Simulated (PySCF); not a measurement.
Structure problem from calculated spectra and properties.

Formula: C8H11N.

| Property | Result |
| --- | --- |
| Rotational structure | rotational constants A, B, C: 4.490, 0.882, 0.791 GHz [GFN2-xTB] |
| 1H NMR | chemical shifts (computed TMS as zero) by class: 8.84 (1 H), 8.82 (1 H), 7.70 (1 H), 7.36 (1 H), 2.49 (2 H), 1.49 (2 H), 1.17 (3 H) ppm [GIAO PBE0/pcSseg-1] |
| NMR, other nuclei | isotropic shieldings of nuclei other than C and H, by class: -95 (1 N) ppm [GIAO PBE0/pcSseg-1] |
| Dipole | 2.51 D [PBE0/pcSseg-1] |
| 13C NMR | chemical shifts (computed TMS as zero) by class: 155.4 (1 C), 153.1 (1 C), 144.2 (1 C), 140.9 (1 C), 128.2 (1 C), 41.4 (1 C), 34.8 (1 C), 17.8 (1 C) ppm [GIAO PBE0/pcSseg-1] |

Gas-phase values; electronic properties from PySCF, density fitting. Levels stand in brackets. Isolated species at its GFN2-xTB geometry (one conformer only). Each NMR value is the plain mean over a class of atoms that symmetry, rotation or inversion makes alike.

**Question.** Give a SMILES that accounts for the data.

**Answer.** Numbering: `[CH3:1][CH2:2][CH2:3][c:4]1[cH:5][cH:6][cH:7][n:8][cH:9]1`. Its formula, C8H11N, gives 4 degrees of unsaturation: 1 ring and 3 π bonds in the structure found (Kekulé form). 8 carbons fall into 8 classes; from least to most shielded: aromatic CH next to a ring nitrogen [C9] (155.4 ppm), aromatic CH next to a ring nitrogen [C7] (153.1 ppm), substituted aromatic carbon [C4] (144.2 ppm), aromatic CH carbon [C5] (140.9 ppm), aromatic CH carbon [C6] (128.2 ppm), benzylic-type carbon [C3] (41.4 ppm), chain CH2 carbon [C2] (34.8 ppm), methyl carbon [C1] (17.8 ppm). Hydrogen classes from least to most shielded: 1 H on an aromatic CH next to a ring nitrogen, C9 (8.84 ppm), 1 H on an aromatic CH next to a ring nitrogen, C7 (8.82 ppm), 1 H on an aromatic CH carbon, C5 (7.70 ppm), 1 H on an aromatic CH carbon, C6 (7.36 ppm), 2 H on a benzylic-type carbon, C3 (2.49 ppm), 2 H on a chain CH2 carbon, C2 (1.49 ppm), 3 H on a methyl carbon, C1 (1.17 ppm). The other shieldings belong to: -95 ppm, pyridine-type nitrogen [N8]. The optimised geometry has point group C1 and is an asymmetric top. Structure: 3-propylpyridine, `CCCc1cccnc1`. Computed isomers that give other values at the same levels: `C[C@@H]1C[C@H]2C[C@@H]1[C@@H]2C#N` (13C chemical shifts (computed TMS as zero) by class: 126.8 (1 C), 52.3 (1 C), 47.2 (1 C), 41.3 (1 C), 37.6 (1 C), 37.1 (1 C), 33.3 (1 C), 20.6 (1 C) ppm); `N#C[C@@H]1C[C@@H]2CC[C@H]1C2` (13C chemical shifts (computed TMS as zero) by class: 127.6 (1 C), 43.7 (1 C), 40.7 (1 C), 40.4 (1 C), 39.6 (1 C), 32.1 (1 C), 30.1 (1 C), 27.6 (1 C) ppm); `CCc1ccccc1N` (13C chemical shifts (computed TMS as zero) by class: 149.0 (1 C), 135.6 (1 C), 133.0 (1 C), 131.0 (1 C), 122.9 (1 C), 118.3 (1 C), 29.5 (1 C), 17.7 (1 C) ppm). The assignments are read from this structure; whether some other isomer fits the data as well wasn't checked.

Shape of the structure used: `[CH3:1][CH2:2][CH2:3][c:4]1[cH:5][cH:6][cH:7][n:8][cH:9]1`: C1–C2–C3–C4 180°, C2–C3–C4–C5 89°.

Cost: 4 timed runs behind this (PBE0/pcSseg-1 NMR shielding; inputs of 20 atoms) took 30 to 57 s of wall time each, on one thread (processor not recorded).
